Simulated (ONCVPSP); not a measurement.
## PBE ONCV dataset for iodine, fully relativistic all-electron reference.

Input for ONCVPSP 4.0.1:

```
# ATOM AND REFERENCE CONFIGURATION
# atsym  z   nc   nv     iexc    psfile
  I 53.00    8    3        4      upf
#
#   n    l    f
    1    0    2.00
    2    0    2.00
    2    1    6.00
    3    0    2.00
    3    1    6.00
    3    2   10.00
    4    0    2.00
    4    1    6.00
    4    2   10.00
    5    0    2.00
    5    1    5.00
#
# PSEUDOPOTENTIAL AND OPTIMIZATION
# lmax
    2
#
#   l,   rc,      ep,       ncon, nbas, qcut
    0    1.50    0.00    4    9    5.00
    1    1.55    0.00    4    9    6.30
    2    0.90    0.00    3    7   11.20
#
# LOCAL POTENTIAL
# lloc, lpopt,  rc(5),   dvloc0
    4    3    0.80    0.00
#
# VANDERBILT-KLEINMAN-BYLANDER PROJECTORs
# l, nproj, debl
    0    2    3.30
    1    3    3.90
    2    2    0.40
#
# MODEL CORE CHARGE
# icmod, fcfact, rcfact
    3    2.00    1.20
#
# LOG DERIVATIVE ANALYSIS
# epsh1, epsh2, depsh
   -3.00    5.00    0.02
#
# OUTPUT GRID
# rlmax, drl
    6.00    0.01
#
# TEST CONFIGURATIONS
# ncnf
    4
# nvcnf
#   n    l    f
    3
    4    2   10.00
    5    0    2.00
    5    1    4.00
#
    3
    4    2   10.00
    5    0    2.00
    5    1    3.00
#
    3
    4    2   10.00
    5    0    2.00
    5    1    2.00
#
    3
    4    2    9.00
    5    0    2.00
    5    1    5.00
#
```

Command:

```bash
oncvpspr.x < I.dat > I.out
```

Output (shortened: citation, most of the input echo, consistency checks and plot data are left out):

```
ONCVPSP  (Optimized Norm-Conservinng Vanderbilt PSeudopotential)
relativistic version 4.0.1

#   n    l    f        energy (Ha)
    1    0    2.00    -1.2112872D+03
    2    0    2.00    -1.8708192D+02
    2    1    6.00    -1.6454302D+02    -1.7552138D+02
    3    0    2.00    -3.7759925D+01
    3    1    6.00    -3.0915976D+01    -3.2981934D+01
    3    2   10.00    -2.2067144D+01    -2.2501536D+01
    4    0    2.00    -6.6299909D+00
    4    1    6.00    -4.5608964D+00    -4.9630633D+00
    4    2   10.00    -1.8201430D+00    -1.8831080D+00
    5    0    2.00    -6.3893125D-01
    5    1    5.00    -2.4903577D-01    -2.8576869D-01

Reference configufation results
  iterations    25
  all-electron total energy (Ha)   -7.11902494D+03

Begin loop to  construct optimized pseudo wave functions
and semi-local pseudopoentials for all angular momenta

   Wellstate for l =  0  n =  7 kap= -1
     eigenvalue =   2.6611
     asymptotic potential =   3.1611
     half-point radius =  3.3586

Calculating optimized projector #   1

 for l=   0

    Fraction of norm inside rc  0.243327
    Optimizing pswf for qcut=   5.00 a_B^-1,  ecut=  12.50 Ha
    Residual kinetic energy error=  1.19D-03 Ha

    Energy error per electron        Cutoff
         Ha          eV             Ha
         0.01000     0.27211        6.11
         0.00100     0.02721       18.84
         0.00010     0.00272       99.87
         0.00001     0.00027      132.27

Calculating optimized projector #   2

 for l=   0

    Fraction of norm inside rc  0.087237
    Optimizing pswf for qcut=   5.00 a_B^-1,  ecut=  12.50 Ha
    Residual kinetic energy error=  4.53D-04 Ha

    Energy error per electron        Cutoff
         Ha          eV             Ha
         0.01000     0.27211        9.45
         0.00100     0.02721       11.71
         0.00010     0.00272       14.52
         0.00001     0.00027       32.10

   Wellstate for l =  1  n =  7 kap= -2
     eigenvalue =   3.6510
     asymptotic potential =   4.1510
     half-point radius =  3.1474

   Wellstate for l =  1  n =  8 kap= -2
     eigenvalue =   7.5510
     asymptotic potential =   8.0510
     half-point radius =  2.9294

Calculating optimized projector #   1

 for l=   1

    Fraction of norm inside rc  0.122529
    Optimizing pswf for qcut=   6.31 a_B^-1,  ecut=  19.89 Ha
    Residual kinetic energy error=  1.11D-03 Ha

    Energy error per electron        Cutoff
         Ha          eV             Ha
         0.01000     0.27211       12.58
         0.00100     0.02721       20.66
         0.00010     0.00272      105.59
         0.00001     0.00027      138.14

Calculating optimized projector #   2

 for l=   1

    Fraction of norm inside rc  0.101637
    Optimizing pswf for qcut=   6.31 a_B^-1,  ecut=  19.89 Ha
    Residual kinetic energy error=  3.91D-03 Ha

    Energy error per electron        Cutoff
         Ha          eV             Ha
         0.01000     0.27211       16.77
         0.00100     0.02721       38.33
         0.00010     0.00272      137.85
         0.00001     0.00027      161.76

Calculating optimized projector #   3

 for l=   1

    Fraction of norm inside rc  0.067282
    Optimizing pswf for qcut=   6.31 a_B^-1,  ecut=  19.89 Ha
    Residual kinetic energy error=  1.76D-02 Ha

    Energy error per electron        Cutoff
         Ha          eV             Ha
         0.01000     0.27211       21.37
         0.00100     0.02721       41.71
         0.00010     0.00272      164.68
         0.00001     0.00027      190.71

   Wellstate for l =  1  n =  7 kap=  1
     eigenvalue =   3.6142

   Wellstate for l =  1  n =  8 kap=  1
     eigenvalue =   7.5153

Calculating optimized projector #   1

 for l=   1

    Fraction of norm inside rc  0.149220
    Optimizing pswf for qcut=   6.31 a_B^-1,  ecut=  19.89 Ha
    Residual kinetic energy error=  7.06D-04 Ha

    Energy error per electron        Cutoff
         Ha          eV             Ha
         0.01000     0.27211        4.94
         0.00100     0.02721       18.52
         0.00010     0.00272      101.13
         0.00001     0.00027      123.52

Calculating optimized projector #   2

 for l=   1

    Fraction of norm inside rc  0.104711
    Optimizing pswf for qcut=   6.31 a_B^-1,  ecut=  19.89 Ha
    Residual kinetic energy error=  6.39D-03 Ha

    Energy error per electron        Cutoff
         Ha          eV             Ha
         0.01000     0.27211       18.37
         0.00100     0.02721       49.74
         0.00010     0.00272      139.46
         0.00001     0.00027      172.53

Calculating optimized projector #   3

 for l=   1

    Fraction of norm inside rc  0.069853
    Optimizing pswf for qcut=   6.31 a_B^-1,  ecut=  19.89 Ha
    Residual kinetic energy error=  2.85D-02 Ha

    Energy error per electron        Cutoff
         Ha          eV             Ha
         0.01000     0.27211       22.75
         0.00100     0.02721       46.64
         0.00010     0.00272      168.28
         0.00001     0.00027      195.10

WARNING wellstate: negative energy specified for n= 5 l=  2
WARNING scattering state with energy  0.25000000
WARNING will be used for the first projector

   Wellstate for l =  2  n =  5 kap= -3
     eigenvalue =   0.2500
     asymptotic potential =   0.7500
     half-point radius =  5.4527

Calculating optimized projector #   1

 for l=   2

    Fraction of norm inside rc  0.522923
    Optimizing pswf for qcut=  11.20 a_B^-1,  ecut=  62.68 Ha
    Residual kinetic energy error=  1.47D-04 Ha

    Energy error per electron        Cutoff
         Ha          eV             Ha
         0.01000     0.27211       44.47
         0.00100     0.02721       54.88
         0.00010     0.00272       65.25
         0.00001     0.00027      208.83

Calculating optimized projector #   2

 for l=   2

    Fraction of norm inside rc  0.026572
    Optimizing pswf for qcut=  11.20 a_B^-1,  ecut=  62.68 Ha
    Residual kinetic energy error=  2.17D-05 Ha

    Energy error per electron        Cutoff
         Ha          eV             Ha
         0.01000     0.27211       31.72
         0.00100     0.02721       45.03
         0.00010     0.00272       56.25
         0.00001     0.00027       65.95

   Wellstate for l =  2  n =  5 kap=  2
     eigenvalue =  -1.4831

Calculating optimized projector #   1

 for l=   2

    Fraction of norm inside rc  0.535782
    Optimizing pswf for qcut=  11.20 a_B^-1,  ecut=  62.68 Ha
    Residual kinetic energy error=  1.89D-04 Ha

    Energy error per electron        Cutoff
         Ha          eV             Ha
         0.01000     0.27211       45.43
         0.00100     0.02721       55.83
         0.00010     0.00272       67.63
         0.00001     0.00027      218.25

Calculating optimized projector #   2

 for l=   2

    Fraction of norm inside rc  0.026468
    Optimizing pswf for qcut=  11.20 a_B^-1,  ecut=  62.68 Ha
    Residual kinetic energy error=  2.58D-05 Ha

    Energy error per electron        Cutoff
         Ha          eV             Ha
         0.01000     0.27211       32.46
         0.00100     0.02721       45.77
         0.00010     0.00272       56.96
         0.00001     0.00027       66.44

Construct Vanderbilt / Kleinmman-Bylander projectors

B matrix Hermiticity error, ll=  0  kap= -1
   1   2   -2.9344D-04

  Orthonormal projector coefficients  1.6863E+01  7.1979E+00

B matrix Hermiticity error, ll=  1  kap= -2
   1   2   -2.7557D-04
   1   3    5.0547D-04
   2   3    3.0749D-04

  Orthonormal projector coefficients  1.5779E+01 -7.4453E+00  5.7495E+00

B matrix Hermiticity error, ll=  1  kap=  1
   1   2   -3.0131D-04
   1   3    5.4594D-04
   2   3    3.1866D-04

  Orthonormal projector coefficients  1.6809E+01 -9.2327E+00  5.5283E+00

B matrix Hermiticity error, ll=  2  kap= -3
   1   2    2.5428D-04

  Orthonormal projector coefficients  4.1975E+00  1.2837E+00

B matrix Hermiticity error, ll=  2  kap=  2
   1   2    2.6545D-04

  Orthonormal projector coefficients  3.9688E+00  1.2443E+00

 Orthonormal scalar projector coefficients, l =  1
  1.6101E+01 -8.0117E+00  5.6707E+00 -1.8429E-02  1.3736E-02  1.4536E-03

 Orthonormal spin-orbit projector coefficients, l =  1
  1.5234E+00 -1.3015E+00  4.7363E-01  2.1426E-01 -2.0523E-01 -5.2145E-02

 Orthonormal scalar projector coefficients, l =  2
  4.1044E+00  1.2669E+00  2.3830E-03  3.1946E-04

 Orthonormal spin-orbit projector coefficients, l =  2
  1.2596E-01 -4.7548E-02  3.6774E-02 -7.9878E-03

Model core correction analysis
  based on d2Exc/dn_idn_j

d2excae - all-electron derivatives

   -2.153334D-02   -5.178896D-03   -2.655147D-03
   -5.178817D-03   -1.852632D-02   -1.481546D-02
   -2.655131D-03   -1.481551D-02   -1.504309D-02

d2excps - pseudofunction derivatives with no core correction

   -4.152539D-02   -7.638382D-03   -3.856401D-03
   -7.638178D-03   -2.492071D-02   -1.978205D-02
   -3.856396D-03   -1.978210D-02   -2.017704D-02

rms 2nd derivative error    7.682921E-03

rmatch, rhocmatch    0.7764   22.5861

Teter function model core charge with specified parameters

d2excps - pseudofunction derivatives with core correction

   -3.647660D-02   -7.608967D-03   -3.765721D-03
   -7.608781D-03   -2.490295D-02   -1.977433D-02
   -3.765711D-03   -1.977437D-02   -2.017235D-02

rms 2nd derivative error    6.269231E-03

Pseudoatom total energy -110.101272

Diagnostic tests using Vanderbilt-Kleinman-Bylander pseudopotentials
  relativistic with J = L +/- 1/2 projectors

   l  kap   rcore       rmatch      e in        delta e    norm test   slope test

   0  -1   1.5081673   1.5539585  -0.6389312  -0.0000000   1.0000741   1.0000498
run_diag_r: lschvkbbe ERROR   2   0  -1  60  2.66106875E+00  2.34496187E+00
   0  -1   1.5081673   1.5539585   2.6610687  -0.3161069   0.1677663   0.2217184

   1  -2   1.5539585   1.6011401  -0.2490358   0.0000027   1.0000512   1.0000374
   1   1   1.5539585   1.6011401  -0.2857687   0.0000169   1.0000682   1.0000620
run_diag_r: lschvkbbe ERROR   2   1  -2  60  3.65096423E+00  3.23586780E+00
   1  -2   1.5539585   1.6011401   3.6509642  -0.4150964   0.0887684   0.1283481
run_diag_r: lschvkbbe ERROR   2   1   1  60  3.61527639E+00  3.20374875E+00
   1   1   1.5539585   1.6011401   3.6152764  -0.4115276   0.0990282   0.1520833
run_diag_r: lschvkbbe ERROR   3   1  -2  60  7.55096423E+00  6.74586781E+00
   1  -2   1.5539585   1.6011401   7.5509642  -0.8050964   0.4165579   0.2735485
run_diag_r: lschvkbbe ERROR   3   1   1  60  7.51488628E+00  6.71339765E+00
   1   1   1.5539585   1.6011401   7.5148863  -0.8014886   0.4165513   0.2836054

   2  -3   0.9016192   0.9289944  -1.8201430  -0.0001246   1.0002295   1.0003657
   2   2   0.9016192   0.9289944  -1.8831080   0.0001311   1.0002549   1.0001307
   2  -3   0.9016192   0.9289944   0.2500000   0.0000991   1.0005330   1.0005330
   2   2   0.9016192   0.9289944   0.2460878   0.0001148   1.0005462   1.0005462

Diagnostic tests using Vanderbilt-Kleinman-Bylander pseudopotentials
  relativistic with scalar and spin-orbit non-local projectors

   l  kap   rcore       rmatch      e in        delta e    norm test   slope test

   0  -1   1.5081673   1.5539585  -0.6389312  -0.0000000   1.0000741   1.0000498
run_diag_r: lschvkbbe ERROR   2   0  -1  60  2.66106875E+00  2.34496187E+00
   0  -1   1.5081673   1.5539585   2.6610687  -0.3161069   0.1677663   0.2217184

   1  -2   1.5539585   1.6011401  -0.2490358  -0.0000314   0.9999832   1.0001711
   1   1   1.5539585   1.6011401  -0.2857687  -0.0000365   0.9999878   1.0003074
run_diag_r: lschvkbbe ERROR   2   1  -2  60  3.65096423E+00  3.23586780E+00
   1  -2   1.5539585   1.6011401   3.6509642  -0.4150964   0.0887207   0.1281196
run_diag_r: lschvkbbe ERROR   2   1   1  60  3.61527639E+00  3.20374875E+00
   1   1   1.5539585   1.6011401   3.6152764  -0.4115276   0.0990443   0.1518629
run_diag_r: lschvkbbe ERROR   3   1  -2  60  7.55096423E+00  6.74586781E+00
   1  -2   1.5539585   1.6011401   7.5509642  -0.8050964   0.4153024   0.2733969
run_diag_r: lschvkbbe ERROR   3   1   1  60  7.51488628E+00  6.71339765E+00
   1   1   1.5539585   1.6011401   7.5148863  -0.8014886   0.4154923   0.2835258

   2  -3   0.9016192   0.9289944  -1.8201430  -0.0001512   1.0002280   1.0003365
   2   2   0.9016192   0.9289944  -1.8831080   0.0001042   1.0002536   1.0001037
   2  -3   0.9016192   0.9289944   0.2500000   0.0000529   1.0005333   1.0005333
   2   2   0.9016192   0.9289944   0.2460878   0.0000687   1.0005467   1.0005467

Ghost test for J = L + 1/2

 Testing for bound ghosts
   n   l    E NL Schr. Eq   E Basis Diag.   E Cutoff

       0                       -5.789020    152.16  WARNING - GHOST(-)
   1   0       -0.638931       -0.630642    152.16

       1                       -4.536330    205.78  WARNING - GHOST(-)
   2   1       -0.249033       -0.216220    205.78

   3   2       -1.820268       -1.813679    316.92

 Testing for highly-localized positive-energy ghosts
       l    <radius>/rc     E Basis Diag.   E Cutoff

       0        0.627389        8.878411    152.16  WARNING - GHOST(+)

Ghost test for J = L - 1/2

 Testing for bound ghosts
   n   l    E NL Schr. Eq   E Basis Diag.   E Cutoff

       0                       -5.789020    152.16  WARNING - GHOST(-)
   1   0       -0.638931       -0.630642    152.16

       1                       -4.859490    205.78  WARNING - GHOST(-)
   2   1       -0.285752       -0.259925    205.78

   3   2       -1.882977       -1.877071    316.92

 Testing for highly-localized positive-energy ghosts
       l    <radius>/rc     E Basis Diag.   E Cutoff

       0        0.627389        8.878411    152.16  WARNING - GHOST(+)

Test configuration 0

   n   l kap    f        eae           eps        diff
   1   0  -1  2.0000-1211.28715669
   2   0  -1  2.0000 -187.08192396
   2   1  -2  4.0000 -164.54302226
   2   1   1  2.0000 -175.52137713
   3   0  -1  2.0000  -37.75992549
   3   1  -2  4.0000  -30.91597593
   3   1   1  2.0000  -32.98193426
   3   2  -3  6.0000  -22.06714391
   3   2   2  4.0000  -22.50153566
   4   0  -1  2.0000   -6.62999091
   4   1  -2  4.0000   -4.56089643
   4   1   1  2.0000   -4.96306335
   4   2  -3  6.0000   -1.82014301   -1.82026762   -1.25E-04
   4   2   2  4.0000   -1.88310799   -1.88297686    1.31E-04
   5   0  -1  2.0000   -0.63893125   -0.63893129   -4.48E-08
   5   1  -2  3.3333   -0.24903577   -0.24903303    2.74E-06
   5   1   1  1.6667   -0.28576869   -0.28575181    1.69E-05

    Total energies and differences
      AE_ref= -7.11902494E+03  AE_tst= -7.11902494E+03  dif=  0.00E+00
      PS_ref= -1.10101272E+02  PS_tst= -1.10101272E+02  dif= -2.84E-13
      PSP excitation error=  2.84E-13

Test configuration 1

   n   l kap    f        eae           eps        diff
   1   0  -1  2.0000-1211.64328352
   2   0  -1  2.0000 -187.43631869
   2   1  -2  4.0000 -164.89759872
   2   1   1  2.0000 -175.87603628
   3   0  -1  2.0000  -38.11339887
   3   1  -2  4.0000  -31.26945159
   3   1   1  2.0000  -33.33545846
   3   2  -3  6.0000  -22.42064533
   3   2   2  4.0000  -22.85505171
   4   0  -1  2.0000   -6.98166046
   4   1  -2  4.0000   -4.91232074
   4   1   1  2.0000   -5.31460457
   4   2  -3  6.0000   -2.17058533   -2.17002492    5.60E-04
   4   2   2  4.0000   -2.23364716   -2.23280848    8.39E-04
   5   0  -1  2.0000   -0.96382322   -0.96382097    2.25E-06
   5   1  -2  2.6667   -0.55092606   -0.55093304   -6.98E-06
   5   1   1  1.3333   -0.59288327   -0.59287406    9.21E-06

    Total energies and differences
      AE_ref= -7.11902494E+03  AE_tst= -7.11861491E+03  dif=  4.10E-01
      PS_ref= -1.10101272E+02  PS_tst= -1.09691247E+02  dif=  4.10E-01
      PSP excitation error=  2.34E-06

Test configuration 2

psatom_r: WARNING lschvkbb convergence error n,l,kap,iter=   1   0  -1

3
ea(ii),et,emin,emax -1.280475E+00 -1.296758E+00 -1.296758E+00 -1.296758E+00

psatom_r: WARNING lschvkbb convergence error n,l,kap,iter=   3   2  -3

4
ea(ii),et,emin,emax -2.536141E+00 -2.282527E+00 -2.282527E+00 -2.282527E+00

psatom_r: WARNING lschvkbb convergence error n,l,kap,iter=   3   2  -3

5
ea(ii),et,emin,emax -2.536141E+00 -2.282527E+00 -2.282527E+00 -2.282527E+00

psatom_r: WARNING lschvkbb convergence error n,l,kap,iter=   3   2  -3

6
ea(ii),et,emin,emax -2.536141E+00 -2.282527E+00 -2.282527E+00 -2.282527E+00

psatom_r: WARNING lschvkbb convergence error n,l,kap,iter=   1   0  -1

6
ea(ii),et,emin,emax -1.185282E+00 -1.303810E+00 -1.303810E+00 -1.303810E+00

psatom_r: WARNING lschvkbb convergence error n,l,kap,iter=   2   1  -2

6
ea(ii),et,emin,emax -7.855758E-01 -8.641334E-01 -8.641334E-01 -8.641334E-01
run_config_r: WARNING for fully non-local PS atom,
 WARNING no output for configuration 3

Test configuration 3

psatom_r: WARNING lschvkbb convergence error n,l,kap,iter=   1   0  -1

"
ea(ii),et,emin,emax -1.252505E+00 -1.274549E+00 -1.274549E+00 -1.274549E+00

psatom_r: WARNING lschvkbb convergence error n,l,kap,iter=   3   2  -3

#
ea(ii),et,emin,emax -2.513938E+00 -2.262544E+00 -2.262544E+00 -2.262544E+00

psatom_r: WARNING lschvkbb convergence error n,l,kap,iter=   3   2  -3

$
ea(ii),et,emin,emax -2.513938E+00 -2.262544E+00 -2.262544E+00 -2.262544E+00

psatom_r: WARNING lschvkbb convergence error n,l,kap,iter=   1   0  -1

$
ea(ii),et,emin,emax -1.169289E+00 -1.052360E+00 -1.052360E+00 -1.052360E+00

psatom_r: WARNING lschvkbb convergence error n,l,kap,iter=   3   2  -3

%
ea(ii),et,emin,emax -2.513938E+00 -2.262544E+00 -2.262544E+00 -2.262544E+00

psatom_r: WARNING lschvkbb convergence error n,l,kap,iter=   1   0  -1

%
ea(ii),et,emin,emax -1.169289E+00 -1.286218E+00 -1.286218E+00 -1.286218E+00

psatom_r: WARNING lschvkbb convergence error n,l,kap,iter=   2   1  -2

%
ea(ii),et,emin,emax -7.021032E-01 -7.723135E-01 -7.723135E-01 -7.723135E-01
run_config_r: WARNING for fully non-local PS atom,
 WARNING no output for configuration 4

Test configuration 4

psatom_r: WARNING lschvkbb convergence error n,l,kap,iter=   1   0  -1

ea(ii),et,emin,emax -7.183994E-01 -7.265178E-01 -7.265178E-01 -7.265178E-01

psatom_r: WARNING lschvkbb convergence error n,l,kap,iter=   3   2  -3

ea(ii),et,emin,emax -1.958575E+00 -1.762717E+00 -1.762717E+00 -1.762717E+00

psatom_r: WARNING lschvkbb convergence error n,l,kap,iter=   1   0  -1

ea(ii),et,emin,emax -7.183994E-01 -6.465594E-01 -6.465594E-01 -6.465594E-01

psatom_r: WARNING lschvkbb convergence error n,l,kap,iter=   2   1  -2

ea(ii),et,emin,emax -3.239366E-01 -2.915430E-01 -2.915430E-01 -2.915430E-01
run_config_r: WARNING for fully non-local PS atom,
 WARNING no output for configuration 5
```

Note: ghosts flagged at negative energy: s at -157.5 eV, p3/2 at -123.4 eV, p1/2 at -132.2 eV; GHOST(+) flagged for s at 241.6 eV. A true bound ghost makes a file unfit for plane-wave use.

The run took about 14 s on one core of a shared server CPU.
